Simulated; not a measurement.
`CCCC` and `CCCBN` differ in one atom or group.

PBE0-D4/def2-TZVP geometries, multiplicity 1. Each molecule was computed in one conformer, which needn't be the lowest.

```tsv
property	`CCCC`
LUMO energy (PBE/def2-TZVPP) / eV	0.50
HOMO–LUMO gap (PBE/def2-TZVPP) / eV	8.07
LUMO energy (ωB97M-V/def2-TZVPP) / eV	2.70
size of the dipole moment (PBE/def2-TZVPP) / D	0.00
HOMO energy (PBE0/def2-TZVPP) / eV	-8.96
size of the dipole moment (B3LYP/def2-TZVPP) / D	0.00
```

(1) What does the change do to each property? (An estimate is asked.)

Answers

(1) The calculation gave: 
| property | `CCCBN` | shift |
| --- | --- | --- |
| LUMO energy (PBE/def2-TZVPP) / eV | -0.38 | -0.88 |
| HOMO–LUMO gap (PBE/def2-TZVPP) / eV | 6.31 | -1.76 |
| LUMO energy (ωB97M-V/def2-TZVPP) / eV | 2.32 | -0.38 |
| size of the dipole moment (PBE/def2-TZVPP) / D | 1.73 | 1.73 |
| HOMO energy (PBE0/def2-TZVPP) / eV | -8.05 | 0.91 |
| size of the dipole moment (B3LYP/def2-TZVPP) / D | 1.66 | 1.66 |

With PBE0 the HOMO rises by 0.91 eV and the LUMO falls by 0.70 eV, so the gap narrows by about 1.61 eV. PBE moves the HOMO by 0.88 eV and ωB97M-V by 0.95 eV.

B3LYP here is the variant with VWN-RPA as its local correlation; programs differ in this.

Positive LUMOs are unbound, so they and the gaps depend on the basis.

Wall times of runs on species here (14 to 15 atoms): PBE0-D4/def2-TZVPP single point (2 runs), 2.5 to 3 s each on 2 to 4 threads; B97M-V/def2-TZVPP single point, 9 s on 2 threads; PBE0-D4/def2-TZVP relaxation (2 runs), 18 to 37 s each on 2 to 4 threads; PBE0-D4/def2-TZVP vibrational analysis, 3.1 min on 2 threads. The processor was Arm Neoverse V2 (where recorded). Some hosts were shared, and the program was a development build.
